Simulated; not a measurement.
Consider the formal exchange of groups at a C–N bond: `BN(C)[SiH3]` + tert-butanol → `CCC(C)(C)O` + `BN[SiH3]`.

Gas-phase electronic energies from the program, PBE0-D4/def2-TZVP geometries. CBS: MP2 limit from def2 TZ/QZ plus the TZ coupled-cluster correction, frozen cores. Functionals use def2-TZVPP. B3LYP here is the variant with VWN-RPA as its local correlation; programs differ in this. Each species was taken in one conformer, which may not be the lowest.

```tsv
level	ΔE (kJ/mol)	difference from CCSD(T)/CBS
PBE-D4	-25.5	4.3
r2SCAN-D4	-28.3	1.5
PBE0-D4	-28.1	1.7
B3LYP-D4	-25.9	3.9
ωB97X-V	-28.7	1.1
B2PLYP	-27.2	2.6
PBE	-25.1	4.7
r2SCAN	-27.9	1.9
PBE0	-27.6	2.2
B3LYP	-25.6	4.2
MP2/def2-TZVPP	-30.2	-0.4
HF/def2-QZVPP	-28.4	1.4
MP2/def2-QZVPP	-30.6	-0.8
SCS-MP2/def2-QZVPP	-28.9	0.9
MP2/CBS(def2)	-31.1	-1.3
CCSD/CBS(def2)	-30.4	-0.6
CCSD(T)/CBS	-29.8	0
```

Largest T1 diagnostic among the species: 0.012.

CCSD(T)/CBS has its own doubt, a few kJ/mol and more with outer-core shells, so smaller differences from it don't rank the levels.

Wall times of runs on species here: CCSD(T)/def2-TZVPP single point (4 runs), 9 s to 17 min each. They ran on 2 to 4 threads of various AMD EPYC and Arm Neoverse processors (where recorded), plus one NVIDIA H100 GPU for one of the runs. Some shared hosts and GPUs; development build.
